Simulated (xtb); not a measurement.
xtb input (GFN1-xTB):

```bash
xtb mol.xyz --gfn 1 --sp --chrg -1 --uhf 0
```
mol.xyz:
```
17

C      2.66286446     0.34269876     0.72994857
C      1.36628032     0.69048784    -0.00281628
C      0.46717714    -0.51889101    -0.28901923
C     -0.78240713    -0.16962723    -1.09025184
C     -2.06617692    -0.04386702    -0.70109897
C     -2.40085292    -0.30464569     0.75783816
H      3.27952668     1.22680918     0.92668646
H      2.45003604    -0.13455089     1.69152624
H      3.26547690    -0.36025809     0.14607334
H      0.79128812     1.41550858     0.58146754
H      1.60216700     1.18838956    -0.95096172
H      0.20361131    -0.98384751     0.66693229
H      1.07213245    -1.26328082    -0.83335581
H     -0.52917917     0.02859932    -2.14361712
H     -1.58767510    -0.62698752     1.45230286
H     -2.83985862     0.59938086     1.20229952
H     -3.18883547    -1.06669653     0.83304373
```

Output:

```
-----------------------------------------------------------
     |                   =====================                   |
     |                           x T B                           |
     |                   =====================                   |
     |                         S. Grimme                         |
     |          Mulliken Center for Theoretical Chemistry        |
     |                    University of Bonn                     |
      -----------------------------------------------------------

   xtb is free software: you can redistribute it and/or modify it under
   the terms of the GNU Lesser General Public License as published by
   the Free Software Foundation, either version 3 of the License, or
   (at your option) any later version.

   xtb is distributed in the hope that it will be useful,
   but WITHOUT ANY WARRANTY; without even the implied warranty of
   MERCHANTABILITY or FITNESS FOR A PARTICULAR PURPOSE.  See the
   GNU Lesser General Public License for more details.

   Cite this work as:
   * C. Bannwarth, E. Caldeweyher, S. Ehlert, A. Hansen, P. Pracht,
     J. Seibert, S. Spicher, S. Grimme, WIREs Comput. Mol. Sci., 2020, 11,
     e01493. DOI: 10.1002/wcms.1493

   for GFN2-xTB:
   * C. Bannwarth, S. Ehlert and S. Grimme., J. Chem. Theory Comput., 2019,
     15, 1652-1671. DOI: 10.1021/acs.jctc.8b01176
   for GFN1-xTB:
   * S. Grimme, C. Bannwarth, P. Shushkov, J. Chem. Theory Comput., 2017,
     13, 1989-2009. DOI: 10.1021/acs.jctc.7b00118
   for GFN0-xTB:
   * P. Pracht, E. Caldeweyher, S. Ehlert, S. Grimme, ChemRxiv, 2019, preprint.
     DOI: 10.26434/chemrxiv.8326202.v1
   for GFN-FF:
   * S. Spicher and S. Grimme, Angew. Chem. Int. Ed., 2020, 59, 15665-15673.
     DOI: 10.1002/anie.202004239

   for ALPB and GBSA implicit solvation:
   * S. Ehlert, M. Stahn, S. Spicher, S. Grimme, J. Chem. Theory Comput.,
     2021, 17, 4250-4261. DOI: 10.1021/acs.jctc.1c00471

   for ddCOSMO and CPCM-X implicit solvation:
   * M. Stahn, S. Ehlert, S. Grimme, J. Phys. Chem. A,
     2023, XX, XXXX-XXXX. DOI: 10.1021/acs.jpca.3c04382

   for DFT-D4:
   * E. Caldeweyher, C. Bannwarth and S. Grimme, J. Chem. Phys., 2017,
     147, 034112. DOI: 10.1063/1.4993215
   * E. Caldeweyher, S. Ehlert, A. Hansen, H. Neugebauer, S. Spicher,
     C. Bannwarth and S. Grimme, J. Chem. Phys., 2019, 150, 154122.
     DOI: 10.1063/1.5090222
   * E. Caldeweyher, J.-M. Mewes, S. Ehlert and S. Grimme, Phys. Chem. Chem. Phys.
     2020, 22, 8499-8512. DOI: 10.1039/D0CP00502A

   for sTDA-xTB:
   * S. Grimme and C. Bannwarth, J. Chem. Phys., 2016, 145, 054103.
     DOI: 10.1063/1.4959605

   in the mass-spec context:
   * V. Asgeirsson, C. Bauer and S. Grimme, Chem. Sci., 2017, 8, 4879.
[...]
         :: dispersion energy         -0.005918615427 Eh    ::
         :: halogen bond corr.         0.000000000000 Eh    ::
         :: add. restraining           0.000000000000 Eh    ::
         :: total charge              -1.000000000000 e     ::
         :::::::::::::::::::::::::::::::::::::::::::::::::::::

           -------------------------------------------------
          |                Property Printout                |
           -------------------------------------------------

    * Orbital Energies and Occupations

         #    Occupation            Energy/Eh            Energy/eV
      -------------------------------------------------------------
         1        2.0000           -0.5047650             -13.7354
       ...           ...                  ...                  ...
         6        2.0000           -0.3943677             -10.7313
         7        2.0000           -0.3723482             -10.1321
         8        2.0000           -0.3551482              -9.6641
         9        2.0000           -0.3544885              -9.6461
        10        2.0000           -0.3211844              -8.7399
        11        2.0000           -0.3144708              -8.5572
        12        2.0000           -0.3072013              -8.3594
        13        2.0000           -0.3006901              -8.1822
        14        2.0000           -0.2879761              -7.8362
        15        2.0000           -0.2805865              -7.6351
        16        2.0000           -0.2323253              -6.3219
        17        2.0000           -0.1644594              -4.4752
        18        2.0000           -0.1087169              -2.9583 (HOMO)
        19                          0.0003757               0.0102 (LUMO)
        20                          0.0198652               0.5406
        21                          0.0482450               1.3128
        22                          0.0551265               1.5001
        23                          0.0671930               1.8284
        24                          0.0767959               2.0897
        25                          0.0911907               2.4814
        26                          0.1017849               2.7697
        27                          0.1222141               3.3256
        28                          0.1428078               3.8860
        29                          0.1435181               3.9053
       ...                                ...                  ...
        46                          0.8081311              21.9904
      -------------------------------------------------------------
                  HL-Gap            0.1090926 Eh            2.9686 eV
             Fermi-level           -0.0541706 Eh           -1.4741 eV

  Mulliken/CM5 charges         n(s)   n(p)   n(d)
     1C    -0.08613 -0.23600   1.007  3.080  0.000
     2C    -0.03579 -0.14736   1.026  3.010  0.000
     3C    -0.04941 -0.15546   1.028  3.021  0.000
     4C    -0.08102 -0.13701   1.037  3.044  0.000
     5C    -0.48111 -0.49532   1.340  3.141  0.000
     6C    -0.02652 -0.16589   0.992  3.035  0.000
     7H    -0.00641  0.04393   1.006  0.000  0.000
     8H     0.00779  0.05899   0.992  0.000  0.000
     9H     0.00272  0.05387   0.997  0.000  0.000
    10H     0.00859  0.06366   0.991  0.000  0.000
    11H    -0.00367  0.05099   1.004  0.000  0.000
    12H    -0.00142  0.05481   1.001  0.000  0.000
    13H    -0.03004  0.02408   1.030  0.000  0.000
    14H    -0.07322 -0.01902   1.073  0.000  0.000
    15H    -0.04452  0.00458   1.045  0.000  0.000
    16H    -0.04792  0.00261   1.048  0.000  0.000
    17H    -0.05191 -0.00145   1.052  0.000  0.000

Wiberg/Mayer (AO) data.
largest (>0.10) Wiberg bond orders for each atom

 ---------------------------------------------------------------------------
     #   Z sym  total        # sym  WBO       # sym  WBO       # sym  WBO
 ---------------------------------------------------------------------------
     1   6 C    3.993 --     2 C    1.010     7 H    0.989     9 H    0.989
                             8 H    0.988
     2   6 C    3.987 --     1 C    1.010     3 C    0.988    11 H    0.980
                            10 H    0.980
     3   6 C    3.968 --     2 C    0.988    13 H    0.976    12 H    0.971
                             4 C    0.956
     4   6 C    3.936 --     5 C    1.935    14 H    0.968     3 C    0.956
     5   6 C    3.151 --     4 C    1.935     6 C    1.019
     6   6 C    3.971 --     5 C    1.019    17 H    0.979    16 H    0.977
                            15 H    0.961
     7   1 H    1.010 --     1 C    0.989
     8   1 H    1.012 --     1 C    0.988
     9   1 H    1.012 --     1 C    0.989
    10   1 H    1.018 --     2 C    0.980
    11   1 H    1.018 --     2 C    0.980
    12   1 H    1.017 --     3 C    0.971
    13   1 H    1.017 --     3 C    0.976
    14   1 H    1.032 --     4 C    0.968
    15   1 H    1.009 --     6 C    0.961
    16   1 H    1.043 --     6 C    0.977
    17   1 H    1.046 --     6 C    0.979
 ---------------------------------------------------------------------------

Topologies differ in total number of bonds
Writing topology from bond orders to xtbtopo.mol

 dipole moment from electron density (au)
     X       Y       Z
   3.1068   0.0453   1.4079  total (Debye):    8.671

           -------------------------------------------------
          | TOTAL ENERGY              -18.736484857137 Eh   |
          | GRADIENT NORM               0.036493169520 Eh/α |
          | HOMO-LUMO GAP               2.968560584555 eV   |
           -------------------------------------------------

------------------------------------------------------------------------
------------------------------------------------------------------------
 total:
Note: The following floating-point exceptions are signalling: IEEE_DENORMAL
normal termination of xtb
 SCF:
```
